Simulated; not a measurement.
Species: Fm. Configuration: [Rn] 5f12 7s2 (the NIST ground configuration). Calculated with a radial shooting solver on a logarithmic mesh with Libxc functionals: Dirac Kohn-Sham, PBE, spin-unpolarised, spherical densities, point nucleus; open shells fill j = l - 1/2 first.

X-ray form factor f0, the Fourier transform of the density (f0(0) = 100):

sin(theta)/lambda (1/angstrom),f0 (electrons)
0.05,98.483
0.1,94.823
0.15,90.309
0.2,85.514
0.25,80.672
0.3,75.964
0.4,67.463
0.5,60.425
0.6,54.660
0.8,45.802
1,39.264
1.25,33.018
1.5,27.991
2,20.402

The calculation behind this took 0.36 s of wall time on one thread (processor not recorded).
